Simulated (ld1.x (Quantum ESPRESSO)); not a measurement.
# Building the TM potential for Rb (LDA (PZ), scalar-relativistic).

```
Element                 : rubidium (Rb)
Generator               : ld1.x (Quantum ESPRESSO) 7.5
Type                    : norm-conserving Troullier–Martins (Kleinman–Bylander form)
Functional              : LDA (PZ)
Relativity              : scalar-relativistic
Frozen core             : [Ar] 3d10
Valence charge          : 9
Reference configuration : 4s2 4p6 4d0 5s0.75 5p0 (charge +0.25)
Partial waves           : 4p (bound): rc 1.70 bohr; 4d (bound, empty): rc 4.20 bohr; 4s (bound): rc 2.15 bohr
Local potential         : the s channel
Core correction         : Bessel-smoothed model core inside 1.40 bohr
```

Occupied shells without a wave of their own: 5s. They enter only through the test configuration that unscreens the potential, and ld1.x also counts them in the model core charge.

(1) Estimate the cutoffs (Ry, on a coarse ladder) from which the occupation-weighted sum of valence levels, in a spherical-Bessel basis at the reference potential, stays within 10 and 1 mRy of its value at 400 Ry.

(2) Does the potential have ghost states?

(3) Tests: 4s2 4p6 4d0 5s1 5p0; 4s2 4p6 4d0 5s0 5p0; 4s2 4p6 4d0 5s0.5 5p0; 4s2 4p6 4d0 5s0 5p1; 4s2 4p6 4d0.5 5s0.5 5p0; 4s2 4p5 4d0 5s1 5p0; 4s1 4p6 4d0 5s1 5p0. Which has the largest error in its energy relative to the reference configuration, and how large is it?

Answers

(1) 35 Ry and 70 Ry.

(2) No extra level below or beside the all-electron valence levels (p, d, s, f tested).

(3) 4s2 4p6 4d0 5s0 5p0, with -408 meV (all-electron minus pseudo) on +3.57 eV.

ld1.x takes every shell without a wave as core, so the model core holds the 5s electrons as well and exchange and correlation see them twice. This cancels in the reference configuration, but the file is broken for other ones, and its errors say nothing about a proper core correction.

The calculation behind this took 6.3 s of wall time on one thread (processor not recorded).
